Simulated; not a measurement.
Input (PBE0/def2-TZVP):

Input:
```yaml
crystal:
  periodic: [false, false, false]
  atoms:
    - {symbol: H, position_ang: [-0.00000000, -0.00000000, -2.38477291]}
    - {symbol: Be, position_ang: [-0.00000000, -0.00000000, -1.04618228]}
    - {symbol: Be, position_ang: [0.00000000, 0.00000000, 1.04618228]}
    - {symbol: H, position_ang: [0.00000000, 0.00000000, 2.38477291]}
basis:
  gaussian:
    orbitals: def2-TZVP
hamiltonian:
  xc: {name: PBE0}
relax: {f_tol: 0.003, max_steps: 100}
```

Output:

```
Functional definition: PBE0
integrals: 0.01 GiB planned
370 factors; their error is unknown
mean field: 0.08 GiB planned
mean field evaluation 1: about -831.1460 eV, gradient 1.0e1 eV
mean field evaluation 2: about -831.5417 eV, gradient 2.9e0 eV
mean field evaluation 4: about -831.5802 eV, gradient 4.4e-2 eV
mean field evaluation 8: about -831.5747 eV, gradient 3.6e-4 eV
mean field -831.57467866 eV, -30.5598057792 hartree, gradient 3.1e-5 eV, S^2 0.000000; 0 other end points of the search recorded, 0 dependent functions left out
the calculation of the forces begins
reference -831.57470977 eV, -30.5598069225 hartree; 5, 5 occupied and 45, 45 virtual orbitals, 370 factors
relax step   1: F+E_penalty+E_count = -831.57467866 eV  Δ(F+E_penalty+E_count) = +0.000e0 eV  max|allowed force component| = 1.314e-1 eV/Å  Δτ_max = 0.0000 Å  (20 SCF iters, accepted)
these checks for a lower state are left out or cut short: starts, cluster_reference, orbital_swaps, neighbouring_geometries, increment
integrals: 0.01 GiB planned
370 factors; their error is unknown
mean field: 0.08 GiB planned
mean field evaluation 16: about -831.5763 eV, gradient 2.4e-4 eV
mean field -831.57633048 eV, -30.5598664826 hartree, gradient 1.8e-5 eV, S^2 0.000000; 0 other end points of the search recorded, 0 dependent functions left out
the calculation of the forces begins
reference -831.57636190 eV, -30.5598676371 hartree; 5, 5 occupied and 45, 45 virtual orbitals, 370 factors
relax step   2: F+E_penalty+E_count = -831.57633048 eV  Δ(F+E_penalty+E_count) = -1.652e-3 eV  max|allowed force component| = 7.166e-2 eV/Å  Δτ_max = 0.0155 Å  (22 SCF iters, accepted)
these checks for a lower state are left out or cut short: starts, cluster_reference, orbital_swaps, neighbouring_geometries, increment
integrals: 0.01 GiB planned
370 factors; their error is unknown
mean field: 0.08 GiB planned
mean field -831.57650541 eV, -30.5598729110 hartree, gradient 1.0e-5 eV, S^2 0.000000; 0 other end points of the search recorded, 0 dependent functions left out
the calculation of the forces begins
reference -831.57653681 eV, -30.5598740648 hartree; 5, 5 occupied and 45, 45 virtual orbitals, 370 factors
relax step   3: F+E_penalty+E_count = -831.57650541 eV  Δ(F+E_penalty+E_count) = -1.749e-4 eV  max|allowed force component| = 5.370e-4 eV/Å  Δτ_max = 0.0024 Å  (18 SCF iters, accepted)
integrals: 0.01 GiB planned
370 factors; their error is unknown
mean field: 0.08 GiB planned
mean field evaluation 32: about -831.5823 eV, gradient 4.5e-2 eV
mean field -831.57650541 eV, -30.5598729110 hartree, gradient 1.0e-5 eV, S^2 0.000000; 1 other end points of the search recorded, 0 dependent functions left out
the calculation of the forces begins
reference -831.57653681 eV, -30.5598740648 hartree; 5, 5 occupied and 45, 45 virtual orbitals, 370 factors
Total energy: -831.57653681 eV, -30.5598740648 hartree
Atom 0 at     0.000000    -0.000000    -2.400217 Å, force     0.000000     0.000000    -0.000537 eV/Å
Atom 1 at    -0.000000     0.000000    -1.052683 Å, force    -0.000000    -0.000000     0.000192 eV/Å
Atom 2 at    -0.000000     0.000000     1.052683 Å, force     0.000000     0.000000    -0.000192 eV/Å
Atom 3 at     0.000000    -0.000000     2.400217 Å, force    -0.000000    -0.000000     0.000537 eV/Å
Dipole moment:    -0.000000    -0.000000     0.000000 e Å
```
